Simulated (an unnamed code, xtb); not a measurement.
# Two isomers of C2H9BS

Structure a: `C[BH-](C)[SH2+]`, a singlet. Structure b: `C[BH2-][SH+]C`, a singlet. Both are isolated molecules in the gas phase, relaxed with PBE0-D3(BJ)/def2-SVP; the shapes shown needn't be the lowest conformers.

a (Å):

| atom | x (Å) | y (Å) | z (Å) |
| --- | --- | --- | --- |
| C | -2.4351 | -0.3568 | 0.8817 |
| C | -0.0187 | -1.4577 | 1.5644 |
| B | -1.4521 | -1.6240 | 0.8713 |
| S | -1.0916 | -1.9155 | -1.1959 |
| H | -2.7541 | -0.1959 | 1.9266 |
| H | -1.9519 | 0.5830 | 0.5604 |
| H | -3.3581 | -0.4871 | 0.2934 |
| H | -2.0037 | -2.7064 | 1.0471 |
| H | -0.1775 | -1.3515 | 2.6525 |
| H | 0.6547 | -2.3217 | 1.4350 |
| H | 0.5223 | -0.5501 | 1.2420 |
| H | -0.0850 | -2.8174 | -1.1567 |
| H | -0.2499 | -0.8945 | -1.4852 |

b (Å):

```xyz
13

C    -1.8284    0.4557   -0.4119
C     0.6499   -1.3330    1.0786
B    -2.1982   -1.0259    0.0752
S    -1.0591   -1.5869    1.6077
H    -2.5175    0.7329   -1.2278
H    -1.9552    1.2226    0.3727
H    -0.8114    0.5613   -0.8272
H    -1.9403   -1.9434   -0.6968
H    -3.2972   -1.1690    0.5964
H    -1.1391   -0.5228    2.4429
H     1.3338   -1.4972    1.9210
H     0.8362   -2.0854    0.3010
H     0.7793   -0.3312    0.6512
```

Energies in hartree; the thermal terms are from PBE0-D3(BJ)/def2-SVP harmonic frequencies (ideal gas, rigid rotor, one conformer each, 298.15 K, 1 atm) and include the zero-point energy:

|  | a | b |
| --- | --- | --- |
| E, CCSD(T)/def2-SVP | −503.603012 | −503.590482 |
| E, MP2/def2-SVP | −503.519635 | −503.507211 |
| E, MP2/def2-TZVPP | −503.905161 | −503.896936 |
| zero-point energy | 0.104980 | 0.106823 |
| H(298 K) − E | 0.113288 | 0.114714 |
| G(298 K) − E | 0.074889 | 0.076766 |

Question: Correct the CCSD(T) difference for the basis set by the MP2 change, then work out ΔE, ΔE₀, ΔH and ΔG for a → b in kcal/mol (1 Eh = 627.51 kcal/mol) and the equilibrium ratio [b]/[a].

Answer: 1. Differences b − a: CCSD(T) +0.012530, MP2 in the small set +0.012424, MP2 in the large set +0.008225 Eh.
2. ΔE = +0.012530 + (+0.008225 − (+0.012424)) = +0.008331 Eh = +5.23 kcal/mol.
3. ΔE₀ = ΔE + ΔZPE = +0.008331 + (+0.001843) Eh = +6.38 kcal/mol.
4. ΔH = ΔE + (+0.001426) Eh = +6.12 kcal/mol.
5. ΔG = ΔE + (+0.001877) Eh = +6.41 kcal/mol, so ΔS = (ΔH − ΔG)/T = −4.0 J/(mol K).
6. kT = 0.9442 mEh, so K = [b]/[a] = exp(−ΔG/kT) = exp(−10.81) ≈ 2.0 × 10^−5.

Structure a is favoured at this temperature. An error of 1 kcal/mol in ΔG would change K by a factor of 5.4. GFN2-xTB, HF/STO-3G gave ΔE the other sign. Mirror images and further conformers aren't counted.

As drawn, b has 1 C–S, 1 B–H in place of 1 C–B, 1 S–H.

Other levels gave ΔE = −2.6 (GFN2-xTB); −0.6 (HF/STO-3G, GFN2-xTB geometries); +6.7 (r2SCAN-D4/def2-SVP, GFN2-xTB geometries); +6.0 (PBE0-D3(BJ)/def2-SVP); +8.2 (HF/def2-SVP); +7.8 (MP2/def2-SVP); +7.9 (CCSD(T)/def2-SVP) kcal/mol. The correlated steps freeze 8 core orbitals. Programs: unnamed code, xtb 6.7.1.

Wall times with 13 atoms in the input: unnamed code (12 runs), 0.12 s to 1.8 min each. They ran on 2 threads of Arm Neoverse V2. The times give a sense of scale. The hosts were shared with other jobs. The unnamed code was a development build.
